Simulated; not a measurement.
Reaction (redistribution): `[Cl][Hf]12345678([Cl])([C@H]9[C@@H]1[C@@H]2[C@@H]3[C@H]94)[C@H]1[C@@H]5[C@@H]6[C@@H]7[C@H]18` + `[OH][Ti]([F])([F])[SeH]` → `[OH][Hf]12345678([Cl])([C@H]9[C@@H]1[C@@H]2[C@@H]3[C@H]94)[C@H]1[C@@H]5[C@@H]6[C@@H]7[C@H]18` + `[F][Ti]([F])([Cl])[SeH]`

Isolated molecules relaxed with PBE0-D4/def2-TZVP; ΔE leaves out vibrations. CBS: MP2 limit from def2 TZ/QZ plus the TZ coupled-cluster correction, frozen cores. Functionals use def2-TZVPP. B3LYP here is the variant with VWN-RPA as its local correlation; programs differ in this. def2 core potentials past Kr. For Hf, Se, Ti outer-core shells are correlated without core-valence functions, which leaves a few kJ/mol of doubt a bond. Scalar relativity is left out up to krypton. Each species was taken in one conformer, which may not be the lowest.

`[Cl][Hf]12345678([Cl])([C@H]9[C@@H]1[C@@H]2[C@@H]3[C@H]94)[C@H]1[C@@H]5[C@@H]6[C@@H]7[C@H]18`:

Cartesian coordinates in Å:
```
Cl -0.985 0.761 2.626
Hf 0.138 0.439 0.518
Cl 1.882 2.088 0.736
C -2.074 1.417 -0.241
C -1.874 0.210 -0.945
C -0.773 0.396 -1.818
C -0.282 1.699 -1.625
C -1.084 2.328 -0.643
C 0.272 -1.994 -0.072
C 0.202 -1.945 1.331
C 1.390 -1.343 1.808
C 2.195 -1.032 0.700
C 1.500 -1.408 -0.469
H -2.821 1.588 0.517
H -2.474 -0.683 -0.855
H -0.381 -0.334 -2.509
H 0.575 2.137 -2.113
H -0.933 3.321 -0.248
H -0.477 -2.405 -0.730
H -0.624 -2.279 1.941
H 1.618 -1.128 2.841
H 3.152 -0.537 0.732
H 1.857 -1.298 -1.482
```

`[OH][Ti]([F])([F])[SeH]`:

Cartesian coordinates in Å:
```
O -0.215 -0.264 1.718
Ti 0.252 0.290 0.116
F 0.171 2.037 -0.015
F 1.856 -0.243 -0.340
Se -1.378 -0.744 -1.347
H 0.005 -0.923 2.378
H -0.691 -0.153 -2.509
```

`[OH][Hf]12345678([Cl])([C@H]9[C@@H]1[C@@H]2[C@@H]3[C@H]94)[C@H]1[C@@H]5[C@@H]6[C@@H]7[C@H]18`:

```xyz
24

O     1.660    1.603   -0.523
Hf    0.465    0.038   -0.391
Cl    1.498   -1.421   -2.036
C     1.531   -0.050    1.918
C     1.950   -1.215    1.253
C     0.813   -2.031    1.045
C    -0.305   -1.362    1.567
C     0.133   -0.120    2.091
C    -1.934    0.779   -0.165
C    -1.947   -0.307   -1.071
C    -1.280    0.102   -2.244
C    -0.838    1.425   -2.060
C    -1.246    1.847   -0.776
H     2.538    1.653   -0.147
H     2.157    0.779    2.213
H     2.956   -1.446    0.934
H     0.807   -2.984    0.538
H    -1.322   -1.725    1.563
H    -0.483    0.624    2.573
H    -2.381    0.791    0.817
H    -2.396   -1.275   -0.902
H    -1.095   -0.512   -3.112
H    -0.247    2.002   -2.755
H    -1.031    2.806   -0.329
```

`[F][Ti]([F])([Cl])[SeH]`:

Z-matrix (Å, degrees):
```
Ti
F 1 1.735
Cl 1 2.181 2 110.8
F 1 1.740 2 113.4 3 122.9
Se 1 2.402 2 105.2 3 -118.7
H 5 1.474 1 88.4 2 -163.5
```

```tsv
level	ΔE (kcal/mol)	difference from CCSD(T)/CBS
PBE-D4	6.3	-2.0
r2SCAN-D4	6.3	-2.0
B3LYP-D4	7.0	-1.3
ωB97X-V	8.7	0.4
ωB97M-V	8.6	0.3
B2PLYP	6.6	-1.7
PBE0	7.8	-0.5
B3LYP	6.1	-2.2
HF/def2-TZVPP	10.8	2.5
CCSD/def2-TZVPP	9.4	1.1
CCSD(T)/def2-TZVPP	8.4	0.1
HF/def2-QZVPP	10.5	2.2
MP2/def2-QZVPP	9.2	0.9
SCS-MP2/def2-QZVPP	8.9	0.6
MP2/CBS(def2)	9.2	0.9
CCSD/CBS(def2)	9.3	1.0
CCSD(T)/CBS	8.3	0
```

Largest T1 diagnostic among the species: 0.024, so the coupled-cluster value is less sure than usual.

From PBE to PBE0 (25 % exact exchange), in def2-TZVPP and without D4, ΔE moves by +2.0 kcal/mol. The D4 term adds +0.9 kcal/mol with B3LYP and +0.5 kcal/mol with PBE0; it sums over pairs of atoms, weighted by their polarisabilities, and B3LYP, whose exchange is more repulsive, gets the larger term. In def2-TZVPP, CCSD(T) changes the Hartree–Fock value by −2.4 kcal/mol (the triples alone add −1.0 kcal/mol) and MP2 changes it by −1.5 kcal/mol.

CCSD(T)/CBS has its own doubt, a few kJ/mol and more with outer-core shells, so smaller differences from it don't rank the levels.

Wall-clock times of runs on species here (6 to 24 atoms): PBE-D4/def2-TZVPP single point (4 runs), 3 to 7.5 s each on 2 to 11 threads, plus one NVIDIA H100 GPU for 2 of the runs; PBE0-D4/def2-TZVPP single point (4 runs), 4.5 to 7 s each on 2 to 11 threads, plus one NVIDIA H100 GPU for 2 of the runs; MP2/def2-QZVPP single point (4 runs), 3.7 to 21 s each on 2 to 11 threads, plus one NVIDIA H100 GPU for 3 of the runs; B97M-V/def2-TZVPP single point (3 runs), 6 to 12 s each on 4 to 11 threads, plus one NVIDIA H100 GPU for 2 of the runs; PBE0-D4/def2-TZVP relaxation (4 runs), 34 to 49 s each on 2 to 11 threads, plus one NVIDIA H100 GPU for 3 of the runs; PBE0-D4/def2-TZVP vibrational analysis, 2.2 min on 4 threads. They ran on AMD EPYC 7R13 or Arm Neoverse V2. The hosts and some GPUs were shared, so the times are rough. The program was a development build.
